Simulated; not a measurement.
Reactions of C$_{3}$H$_{7}$GeN (`[CH3][GeH]([CH3])[C]#N`).

Isolated molecules relaxed with PBE0-D4/def2-TZVP; ΔE leaves out vibrations. CCSD(T)/CBS is the MP2 limit (def2-TZVPP, def2-QZVPP) plus CCSD(T) − MP2 in def2-TZVPP, frozen cores. This one scheme is used for every species. DFT in def2-TZVPP. def2 core potentials past Kr. For Ge, Se, Sn outer-core shells are correlated without core-valence functions, which leaves a few kJ/mol of doubt a bond. Scalar relativity is left out up to krypton. Each species was taken in one conformer, which may not be the lowest.

```
                                                                                reaction  ωB97M-V (kcal/mol)  CCSD(T)/CBS(def2) (kcal/mol)
                  `[CH3][GeH]([CH3])[C]#N` + `CC(N)=O` → `[CH3][GeH2][C]#N` + `CNC(C)=O`                14.2                          14.4
   `[CH3][GeH]([CH3])[C]#N` + `[SiH3][SnH3]` → `[CH3][GeH]([CH3])[SiH3]` + `N#[C][SnH3]`                 5.9                           5.7
            `[CH3][GeH]([CH3])[C]#N` + `OC(O)[SeH]` → `COC(O)[SeH]` + `[CH3][GeH2][C]#N`                18.3                          18.9
`[CH3][GeH]([CH3])[C]#N` + `BN([SiH3])[SiH3]` → `[CH3][GeH2][C]#N` + `BN([SiH3])[SiH2]C`                -3.3                          -2.7
                     `[CH3][GeH]([CH3])[C]#N` + `C#C` → `C#[C][GeH]([CH3])[CH3]` + `C#N`                 3.7                           3.0
             `[CH3][GeH]([CH3])[C]#N` + `C[SiH2]C` → `C[SiH](C)C#N` + `[CH3][GeH2][CH3]`                -3.5                          -3.4
```

Largest T1 diagnostic: 0.014, for `CC(N)=O`.

Wall times of runs on species here (3 to 15 atoms): PBE0-D4/def2-TZVPP single point (17 runs), 0.3 to 9 s each on 2 to 4 threads, plus one NVIDIA H100 GPU for 3 of the runs; PBE0-D4/def2-TZVP vibrational analysis (14 runs), 3.6 s to 4.5 min each on 2 to 4 threads, plus one NVIDIA H100 GPU for one of the runs. They ran on various AMD EPYC, Arm Neoverse and Intel Xeon processors (where recorded). Some hosts and some GPUs were shared, and the program was a development build.
